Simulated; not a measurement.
Reaction (cleavage of the Si–Ge bond): `[GeH3][SiH2][GeH2][SiH2][GeH3]` + CH₃OH → `CO[SiH2][GeH3]` + `[GeH3][SiH2][GeH3]`

Calculated with an electronic-structure code (gas phase, PBE0-D4/def2-TZVP geometries, no zero-point term in ΔE). CBS: MP2 limit from def2 TZ/QZ plus the TZ coupled-cluster correction, frozen cores. This one scheme is used for every species. Functionals use def2-TZVPP. B3LYP here is the variant with VWN-RPA as its local correlation; programs differ in this. For Ge outer-core shells are correlated without core-valence functions, which leaves a few kJ/mol of doubt a bond. Scalar relativity is left out up to krypton. One conformer a species, not always the lowest.

| level | ΔE (kcal/mol) | difference from CCSD(T)/CBS |
| --- | --- | --- |
| LDA (SPW92) | -10.1 | 1.0 |
| revPBE-D4 | -8.3 | 2.8 |
| BLYP-D4 | -11.9 | -0.8 |
| B97M-V | -13.6 | -2.5 |
| r2SCAN0-D4 | -11.4 | -0.3 |
| BHLYP-D4 | -13.1 | -2.0 |
| CAM-B3LYP-D4 | -14.4 | -3.3 |
| PBE-QIDH | -11.0 | 0.1 |
| B3LYP | -15.1 | -4.0 |
| CAM-B3LYP | -16.4 | -5.3 |
| LC-ωPBE | -12.4 | -1.3 |
| HF/def2-SVP | -16.2 | -5.1 |
| HF/def2-TZVPP | -19.1 | -8.0 |
| CCSD(T)/def2-TZVPP | -11.5 | -0.4 |
| HF/def2-QZVPP | -19.8 | -8.7 |
| HF/CBS(def2) | -20.0 | -8.9 |
| CCSD(T)/CBS | -11.1 | 0 |

Largest T1 diagnostic among the species: 0.012.

In def2-TZVPP, CCSD(T) changes the Hartree–Fock value by +7.7 kcal/mol (the triples alone add +1.0 kcal/mol) and MP2 changes it by +7.6 kcal/mol. Leaving LDA and LC-ωPBE aside and taking each functional with its dispersion term where it has one, the values, not all of them listed here, spread over 6.4 kcal/mol, from CAM-B3LYP-D4 to PBE-D4. The D4 term adds +2.9 kcal/mol with B3LYP and +1.8 kcal/mol with PBE0; it sums over pairs of atoms, weighted by their polarisabilities, and B3LYP, whose exchange is more repulsive, gets the larger term.

CCSD(T)/CBS has its own doubt, a few kJ/mol and more with outer-core shells, so smaller differences from it don't rank the levels.

Wall times of runs on species here (6 to 17 atoms): revPBE-D4/def2-TZVPP single point (4 runs), 1.1 to 2.3 s each on 2 to 4 threads, plus one NVIDIA H100 GPU for one of the runs; PBE0-D4/def2-TZVP vibrational analysis (3 runs), 29 s to 2.8 min each on 2 to 4 threads. They ran on Arm Neoverse V1 or Intel Xeon Platinum 8488C (where recorded). Some hosts and some GPUs were shared with other jobs. The program was a development build.
